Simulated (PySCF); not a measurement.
SMILES [CH2][SiH](OCC)OCC (C₅H₁₃O₂Si), doublet (GFN2-xTB optimised geometry):

```
21

C     -0.573    -2.324    -1.373
Si     0.118    -1.296     0.000
O     -0.369     0.257     0.000
C     -0.188     1.237    -0.981
C     -0.560     2.600    -0.414
O     -0.477    -1.981     1.336
C     -0.406    -1.542     2.663
C     -1.415    -2.308     3.506
H     -0.624    -1.960    -2.384
H     -0.808    -3.366    -1.258
H      1.594    -1.296     0.000
H      0.856     1.238    -1.318
H     -0.820     1.001    -1.846
H     -1.594     2.591    -0.078
H      0.077     2.836     0.434
H     -0.438     3.366    -1.175
H     -0.610    -0.467     2.710
H      0.611    -1.714     3.041
H     -1.209    -3.374     3.452
H     -2.419    -2.131     3.129
H     -1.359    -1.984     4.542
```

Calculation: unrestricted CAM-B3LYP/def2-SVP (PySCF).

**Question.** What are the frontier orbital energies (α orbitals alone; a β orbital can be the lowest empty one) and the dipole moment?

**Answer.** HOMO-2 -9.39 eV, HOMO-1 -9.21 eV, HOMO -8.17 eV, LUMO 2.59 eV, LUMO+1 3.03 eV; dipole moment 1.09 D.

On the same geometry unrestricted PBE/def2-SVP (PySCF 2.14.0) gives HOMO-2 -6.36 eV, HOMO-1 -6.26 eV, HOMO -5.43 eV, LUMO 0.72 eV, LUMO+1 1.26 eV; dipole moment 0.97 D.

Meta-Löwdin charges at CAM-B3LYP/def2-SVP: C1 -0.46, Si2 1.17, O3 -0.63, C4 0.06, C5 -0.29, O6 -0.62, C7 0.06, C8 -0.29, H9 0.11, H10 0.12, H11 -0.17, H12 0.08, H13 0.08, H14 0.10, H15 0.10, H16 0.10, H17 0.08, H18 0.08, H19 0.10, H20 0.10, H21 0.10.
